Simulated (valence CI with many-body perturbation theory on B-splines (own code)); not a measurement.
Values are calculated unless marked as measured or tabulated.
Level structure of Mc100+

Method: valence CI with perturbative core correlation (CI+MBPT): five valence electrons over a frozen Dirac-Fock core [Ne], a basis of 9 s, 9 p, 8 d, 6 f, 3 g, 1 h functions for each j, with the one-electron correlation potential Σ1, the two-electron term Σ2, the three-electron term Σ3, Breit, model QED; selected CI, second order for the rest (own B-spline code, finite nucleus).

No measured spectrum was set against this ion. As an estimate, large intervals hold to a few tenths of a per cent, small ones and those within an open d or f shell to about a per cent. Among the levels kept, up to 630 cm⁻¹ of a level comes from second order outside the variational space, and about a tenth of that is noise between levels of different J, which matters for small intervals. The start configuration was taken from a lighter ion of the sequence.

Levels 46 to 53 of 53, with energies above the lowest level, (3s^2 3p1/2^2 3p3/2) J=3/2. "Leading %" is the weight of the configuration and term that name the level; weights of strongly mixed levels are sums over their largest components and can fall short. In the jj column 3d3/2^4 stands for four electrons in 3d with j = 3/2.

```json
{"No.": "46", "Configuration": "3s3p³3d", "Term": "²P°", "J": "3/2", "E (eV)": "4910.7", "Leading %": "27", "g": "1.326", "Leading jj": "3s 3p1/2^2 3p3/2 3d5/2 (81 %)", "Second component": "11 % 3s3p³3d ²D°"}
{"No.": "47", "Configuration": "3s²3p3d²", "Term": "⁴G°", "J": "5/2", "E (eV)": "4918.4", "Leading %": "15", "g": "1.035", "Leading jj": "3s^2 3p1/2 3d3/2 3d5/2 (68 %)", "Second component": "13 % 3s²3p3d² ²D°"}
{"No.": "48", "Configuration": "3s²3p3d²", "Term": "⁴D°", "J": "3/2", "E (eV)": "4924.5", "Leading %": "43", "g": "1.112", "Leading jj": "3s^2 3p1/2 3d3/2 3d5/2 (97 %)", "Second component": "18 % 3s²3p3d² ²D°"}
{"No.": "49", "Configuration": "3s²3p3d²", "Term": "²H°", "J": "9/2", "E (eV)": "4928.2", "Leading %": "57", "g": "0.975", "Leading jj": "3s^2 3p1/2 3d3/2 3d5/2 (99 %)", "Second component": "30 % 3s²3p3d² ²G°"}
{"No.": "50", "Configuration": "3s²3p3d²", "Term": "⁴P°", "J": "1/2", "E (eV)": "4931.9", "Leading %": "45", "g": "1.677", "Leading jj": "3s^2 3p1/2 3d3/2 3d5/2 (92 %)", "Second component": "26 % 3s²3p3d² ⁴D°"}
{"No.": "51", "Configuration": "3s²3p3d²", "Term": "⁴D°", "J": "5/2", "E (eV)": "5007.9", "Leading %": "14", "g": "1.123", "Leading jj": "3s^2 3p1/2 3d3/2 3d5/2 (73 %)", "Second component": "14 % 3s²3p3d² ⁴F°"}
{"No.": "52", "Configuration": "3s²3p3d²", "Term": "²F°", "J": "7/2", "E (eV)": "5010.3", "Leading %": "42", "g": "1.084", "Leading jj": "3s^2 3p1/2 3d3/2 3d5/2 (83 %)", "Second component": "24 % 3s²3p3d² ²G°"}
{"No.": "53", "Configuration": "3s²3p3d²", "Term": "²P°", "J": "3/2", "E (eV)": "5024.1", "Leading %": "24", "g": "1.287", "Leading jj": "3s^2 3p1/2 3d3/2 3d5/2 (79 %)", "Second component": "17 % 3s²3p3d² ⁴D°"}
```

Timing: the run behind this took 2.7 min of wall time on one thread of Arm Neoverse V1. The host was shared with other jobs, which can slow a run.
